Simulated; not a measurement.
Values are calculated unless marked as measured or tabulated.
Species: Fr XXXI. Configuration: [Kr] 4d10 4f11.

Level of theory: Dirac Kohn-Sham, HCTH/407, spin-unpolarised, spherical densities, point nucleus; open shells fill j = l - 1/2 first (a radial shooting solver on a logarithmic mesh with Libxc functionals).

Energy parts (eV):
| part | energy |
|---|---|
| total | -650638.15 |
| kinetic | 777909.62 |
| electron-nucleus | -1608262.18 |
| Hartree | 190827.53 |
| exchange-correlation | -11113.12 |

Orbitals (lengths in bohr, moments of r in powers of bohr; <r^-3> diverges for s and p1/2; r(max) is where P^2 peaks):
| orbital | occ. | eigenvalue (eV) | <r^4> | <r> | <r^-3> | r(max) |
|---|---|---|---|---|---|---|
| 1s1/2 | 2 | -102141.6 | 2.621e-07 | 0.01479 | - | 0.008943 |
| 2s1/2 | 2 | -19446.42 | 0.00003651 | 0.06143 | - | 0.05273 |
| 2p1/2 | 2 | -18755.78 | 0.00002121 | 0.05009 | - | 0.03814 |
| 2p3/2 | 4 | -15843.82 | 0.00003684 | 0.05963 | 28900 | 0.04645 |
| 3s1/2 | 2 | -5488.677 | 0.001295 | 0.1595 | - | 0.1484 |
| 3p1/2 | 2 | -5176.163 | 0.001109 | 0.1502 | - | 0.1378 |
| 3p3/2 | 4 | -4512.096 | 0.001656 | 0.1674 | 7035 | 0.1543 |
| 3d3/2 | 4 | -4009.207 | 0.001060 | 0.1447 | 1246 | 0.1191 |
| 3d5/2 | 6 | -3870.351 | 0.001192 | 0.1499 | 988.9 | 0.1236 |
| 4s1/2 | 2 | -1982.929 | 0.02513 | 0.3433 | - | 0.3289 |
| 4p1/2 | 2 | -1843.963 | 0.02555 | 0.3417 | - | 0.3250 |
| 4p3/2 | 4 | -1666.530 | 0.03595 | 0.3735 | 1910 | 0.3564 |
| 4d3/2 | 4 | -1442.517 | 0.03669 | 0.3686 | 319.5 | 0.3435 |
| 4d5/2 | 6 | -1408.205 | 0.04023 | 0.3779 | 248.7 | 0.3524 |
| 4f5/2 | 6 | -1117.282 | 0.03770 | 0.3604 | 61.94 | 0.2985 |
| 4f7/2 | 5 | -1108.155 | 0.03923 | 0.3646 | 58.62 | 0.3023 |
| 5s1/2 | 0 | -971.3158 | 0.3033 | 0.6518 | - | 0.6461 |
| 5p1/2 | 0 | -911.6183 | 0.3333 | 0.6649 | - | 0.6579 |
| 5p3/2 | 0 | -852.8924 | 0.4325 | 0.7111 | 649.2 | 0.7092 |
| 5d3/2 | 0 | -757.9277 | 0.5154 | 0.7374 | 106.5 | 0.7341 |
| 5d5/2 | 0 | -746.4895 | 0.5495 | 0.7498 | 83.66 | 0.7483 |
| 5f5/2 | 0 | -631.2102 | 0.6932 | 0.7845 | 20.35 | 0.7796 |
| 5f7/2 | 0 | -628.1686 | 0.7093 | 0.7893 | 19.37 | 0.7852 |

The highest occupied level is 4f7/2 at -1108.2 eV. For comparison, the ionisation energy in NIST's Atomic Spectra Database is 1110 eV (theoretical). In exact Kohn-Sham theory the highest level is minus the ionisation energy, but local and semilocal functionals leave it too shallow, through self-interaction and a potential that decays too fast; potentials with the right tail come closer. The density falls to 0.001 e/bohr^3 at r = 1.16 bohr.

Beside tabulated values, note that spin-unpolarised runs miss the spin-polarisation part of the exchange energy of open shells.

Timing: the calculation behind this took 0.17 s on one thread (processor not recorded).
